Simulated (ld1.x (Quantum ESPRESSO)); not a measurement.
## holmium PAW: all-electron and pseudo phase curves

```
Element                 : Ho
Generator               : ld1.x (Quantum ESPRESSO) 7.5
Type                    : PAW
Functional              : LDA (PZ)
Relativity              : scalar-relativistic
Frozen core             : [Kr] 4d10
Valence charge          : 21
Reference configuration : 4f11 5s2 5p6 5d0 6s1 6p1
Partial waves           : 5s (bound): rcut 1.90, rcutus 2.10 bohr; 6s (bound): rcut 1.90, rcutus 2.10 bohr; 5p (bound): rcut 2.10, rcutus 2.50 bohr; 6p (bound): rcut 2.10, rcutus 2.50 bohr; 5d (bound, empty): rcut 3.45, rcutus 4.20 bohr; 5d channel at 1.6 Ry: rcut 3.45, rcutus 4.20 bohr; 4f (bound): rcut 0.80, rcutus 0.90 bohr; 4f channel at 4.35 Ry: rcut 0.80, rcutus 0.90 bohr
Local potential         : all-electron potential smoothed inside 1.30 bohr (lloc = -2)
Core correction         : Bessel-smoothed model core, default radius (core density twice the valence density)
Augmentation charge     : BG, radius 0.85 bohr
```

The phase is arctan(r·u′/u) with u = r·R(r), unwrapped; energies in Ry, scanned from -6 to 5 Ry. A pole is an energy at which the radial function vanishes at the test radius. The pseudo phase is shifted by a multiple of π to meet the all-electron one at the reference energy, and phase errors are pseudo minus all-electron; the curves can meet again beyond the range given. Levels narrower than the energy grid can be missing from the lists of poles.

| channel | radius (bohr) | reference energy (Ry) | poles, all-electron | poles, pseudo | unbroken range about the reference energy with phases within 0.05 rad | phase error 1 Ry above the reference energy (rad) |
| --- | --- | --- | --- | --- | --- | --- |
| s | 4.54 | -0.35 | 0.03, 2.68 | 0.03, 2.62, 4.41 | below 3.4 | -0.001 |
| p | 4.54 | -0.14 | 0.61, 3.48 | 0.61, 3.28 | below 1.5 | -0.003 |
| d | 4.54 | -0.17 | -0.03, 1.79, 4.93 | -0.03, 1.79, 4.27 | below 0.6 | -0.043 |
| f | 4.54 | -0.36 | 1.39, 3.71 | 1.40, 3.71 | the whole range | +0.000 |

The ghost test of this file was not conclusive. Its overlap operator is not positive definite in a basis up to 400 Ry (lowest eigenvalue p -0.17), so the file is unfit for use: the generalised eigenproblem breaks down once the basis is large enough, and its test numbers describe a broken file.

Phases in the f channel:

```json
{"E (Ry)": "-6.00", "all-electron": "1.483", "pseudo": "1.483"}
{"E (Ry)": "-5.48", "all-electron": "1.479", "pseudo": "1.479"}
{"E (Ry)": "-4.96", "all-electron": "1.474", "pseudo": "1.474"}
{"E (Ry)": "-4.44", "all-electron": "1.469", "pseudo": "1.469"}
{"E (Ry)": "-3.92", "all-electron": "1.463", "pseudo": "1.463"}
{"E (Ry)": "-3.40", "all-electron": "1.456", "pseudo": "1.456"}
{"E (Ry)": "-2.88", "all-electron": "1.446", "pseudo": "1.446"}
{"E (Ry)": "-2.36", "all-electron": "1.435", "pseudo": "1.435"}
{"E (Ry)": "-1.84", "all-electron": "1.419", "pseudo": "1.419"}
{"E (Ry)": "-1.32", "all-electron": "1.396", "pseudo": "1.396"}
{"E (Ry)": "-0.80", "all-electron": "1.359", "pseudo": "1.359"}
{"E (Ry)": "-0.28", "all-electron": "1.299", "pseudo": "1.299"}
{"E (Ry)": "0.24", "all-electron": "1.048", "pseudo": "1.048"}
{"E (Ry)": "0.76", "all-electron": "-0.954", "pseudo": "-0.953"}
{"E (Ry)": "1.28", "all-electron": "-1.528", "pseudo": "-1.528"}
{"E (Ry)": "1.80", "all-electron": "-1.708", "pseudo": "-1.707"}
{"E (Ry)": "2.32", "all-electron": "-2.431", "pseudo": "-2.429"}
{"E (Ry)": "2.84", "all-electron": "-4.499", "pseudo": "-4.498"}
{"E (Ry)": "3.36", "all-electron": "-4.662", "pseudo": "-4.662"}
{"E (Ry)": "3.88", "all-electron": "-4.734", "pseudo": "-4.734"}
{"E (Ry)": "4.40", "all-electron": "-4.809", "pseudo": "-4.809"}
{"E (Ry)": "4.92", "all-electron": "-5.007", "pseudo": "-5.007"}
```

Timing: the run behind this took 1.7 s of wall time on one thread (processor not recorded).
